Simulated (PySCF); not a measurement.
Isomers of C7H14GeO, mass 188.026 u with the commonest isotopes. Method used: PySCF 2.14.0, PBE0-D3(BJ)/def2-SVP geometry optimisation, gas phase. One conformer each, none proved a minimum here; rigid rotors.

Task: Order these by out-of-plane moment Σ m c² = (Ia + Ib − Ic)/2, largest first.
A. `[GeH3:1][O:2][C@@H:3]1[CH2:4][CH2:5][C@@H:6]2[CH2:7][C@@H:8]2[CH2:9]1` with Ge1–O2–C3–C4 -163°, O2–C3–C4–C5 172°, C3–C4–C5–C6 51°, C4–C5–C6–C7 51°, C5–C6–C7–C8 -109°
B. `[CH3:1][CH2:2][C@@H:3]1[CH:4]=[CH:5][C@@H:6]([O:7][CH3:8])[GeH2:9]1` with C1–C2–C3–C4 -177°, C5–C6–O7–C8 -74°, C2–C3–C4–C5 -132°, C4–C5–C6–O7 -108°, C5–C6–Ge9–C3 -10°, C2–C3–Ge9–C6 133°
C. `[CH3:1][CH:2]([CH3:3])[O:4][C:5]1=[CH:6][CH2:7][GeH2:8][CH2:9]1` with C1–C2–O4–C5 79°, C2–O4–C5–C6 1°
D. `[CH3:1][C@@H:2]1[CH2:3][C@@H:4]([O:5][GeH3:6])[C:7]12[CH2:8][CH2:9]2` with C3–C4–O5–Ge6 -159°
E. `[CH3:1][C@H:2]1[CH2:3][C@@:4]2([CH2:5][C@@H:6]2[O:7][GeH3:8])[CH2:9]1` with C5–C6–O7–Ge8 -163°

Result: D (59.76 u·Å²), E (48.92 u·Å²), C (38.73 u·Å²), A (35.79 u·Å²), B (27.49 u·Å²).

Task: Order these by dipole moment, largest first.
A. `[CH2:1]=[C:2]([CH2:3]/[CH:4]=[CH:5]/[CH2:6][CH3:7])[O:8][GeH3:9]` with C1–C2–C3–C4 113°, C2–C3–C4–C5 129°, C4–C5–C6–C7 -121°, C1–C2–O8–Ge9 -164°
B. `[CH3:1][C@@H:2]1[CH2:3][C@@H:4]([O:5][GeH3:6])[C:7]12[CH2:8][CH2:9]2` with C3–C4–O5–Ge6 -159°
C. `[GeH3:1][O:2][C@@H:3]1[CH2:4][CH2:5][C@@H:6]2[CH2:7][C@@H:8]2[CH2:9]1` with Ge1–O2–C3–C4 -163°, O2–C3–C4–C5 172°, C3–C4–C5–C6 51°, C4–C5–C6–C7 51°, C5–C6–C7–C8 -109°
D. `[CH3:1][CH:2]([CH3:3])[O:4][C:5]1=[CH:6][CH2:7][GeH2:8][CH2:9]1` with C1–C2–O4–C5 79°, C2–O4–C5–C6 1°

Result: A (2.48 D), D (1.25 D), C (1.11 D), B (0.95 D).

Task: Order these by radius of gyration √(Σ m r²/M), smallest first.
A. `[CH3:1][CH:2]([CH3:3])[O:4][C:5]1=[CH:6][CH2:7][GeH2:8][CH2:9]1` with C1–C2–O4–C5 79°, C2–O4–C5–C6 1°
B. `[CH3:1][C@@H:2]1[CH2:3][C@@H:4]([O:5][GeH3:6])[C:7]12[CH2:8][CH2:9]2` with C3–C4–O5–Ge6 -159°
C. `[CH3:1][CH2:2][C@@H:3]1[CH:4]=[CH:5][C@@H:6]([O:7][CH3:8])[GeH2:9]1` with C1–C2–C3–C4 -177°, C5–C6–O7–C8 -74°, C2–C3–C4–C5 -132°, C4–C5–C6–O7 -108°, C5–C6–Ge9–C3 -10°, C2–C3–Ge9–C6 133°
D. `[CH3:1][C@H:2]1[CH2:3][C@@:4]2([CH2:5][C@@H:6]2[O:7][GeH3:8])[CH2:9]1` with C5–C6–O7–Ge8 -163°

Result: C (2.154 Å), B (2.320 Å), D (2.351 Å), A (2.457 Å).

```csv
SMILES,point group,Ia (u·Å²),Ib (u·Å²),Ic (u·Å²),κ,μa (D),μb (D),μc (D)
CC(C)OC1=C[CH2][GeH2][CH2]1,C1,156.74,1017.49,1096.77,-0.97,1.07,0.65,0.13
CC[C@@H]1C=C[C@@H](OC)[GeH2]1,C1,200.26,699.53,844.80,-0.87,0.01,1.03,0.55
C=C(C/C=C/CC)[O][GeH3],C1,363.24,789.44,1097.24,-0.61,2.13,1.20,0.40
[GeH3][O][C@@H]1CC[C@@H]2C[C@@H]2C1,C1,160.65,1012.30,1101.38,-0.97,0.04,0.57,0.96
C[C@@H]1C[C@@H]([O][GeH3])C12CC2,C1,222.33,849.56,952.36,-0.93,0.17,0.20,0.91
C[C@H]1C[C@@]2(C[C@@H]2[O][GeH3])C1,C1,263.72,824.13,990.02,-0.85,0.17,1.03,0.80
C[C@H]1C[C@]2(C[C@@H]2[O][GeH3])C1,C1,187.48,1005.73,1094.80,-0.96,0.72,0.68,0.31
```

Cost: 7 timed runs behind this (PBE0-D3(BJ)/def2-SVP geometry optimisation; inputs of 23 atoms) took 4.5 to 22 min of wall time each (median 5.7 min), on one thread of various Arm Neoverse processors. The hosts were shared with other jobs, which can slow a run.
